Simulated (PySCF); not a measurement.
Compound: C4H4FO2 (doublet state).
Geometry (GFN2-xTB, Å), atoms numbered from 1 in this order:
```
atom  x, y, z in Å
O1    -1.334   -1.002   -0.765
C2    -0.551   -0.468    0.294
C3     0.915   -0.731    0.077
C4     1.539    0.436   -0.115
O5     0.715    1.513   -0.030
C6    -0.502    1.037    0.331
F7    -1.550    1.784   -0.062
H8    -2.220   -0.622   -0.727
H9    -0.913   -0.890    1.250
H10    1.335   -1.713    0.026
H11    2.572    0.659   -0.305
```

The hyperfine couplings belong to this conformer and change with its torsions.

Identity: `O[C@H]1C=CO[C]1F` [radical].

Computed with UKS B3LYP, pcH-1 on C F H O, non-relativistic, mean-field spin-orbit, GIAO (PySCF 2.14.0). One conformer (not necessarily the lowest) at the GFN2-xTB geometry, without solvent, vibrations or thermal averaging. Couplings are sensitive to structure, and on GFN2-xTB geometries they can be far from those on DFT ones. No stability test was run, so a lower SCF solution isn't excluded.

(1) Where do the isotropic ENDOR lines of H9, H8, H10 and H11 fall at 344.0 mT, to first order?

(2) Which pairs are centred on the nuclear Larmor frequency, and which on half the coupling?

Results:

(1) For S = 1/2 in fast tumbling each set of equivalent nuclei gives two lines, ν± = |νn ± a/2| to first order, with νn = g_N μN B/h and μN/h = 7.62259 MHz/T.

```tsv
nuclei	isotope	g_N	νn (MHz)	a_iso (MHz)	lower line (MHz)	upper line (MHz)
H9	1H	5.5857	14.65	67.92	19.32	48.61
H8	1H	5.5857	14.65	-5.01	12.14	17.15
H10	1H	5.5857	14.65	-4.92	12.19	17.11
H11	1H	5.5857	14.65	-1.60	13.85	15.45
```

(2) Centred on νn, since |a| < 2νn: H8, H10 and H11. Centred on |a|/2 and split by 2νn: H9.

Couplings of abundant isotopes left out: F7 (217.2 MHz).

Cost: the PySCF run behind this (11 atoms in its input) took 29 s of wall time on one thread of Arm Neoverse V2, with a peak memory of 0.84 GiB. The host was shared with other jobs, which can slow a run.
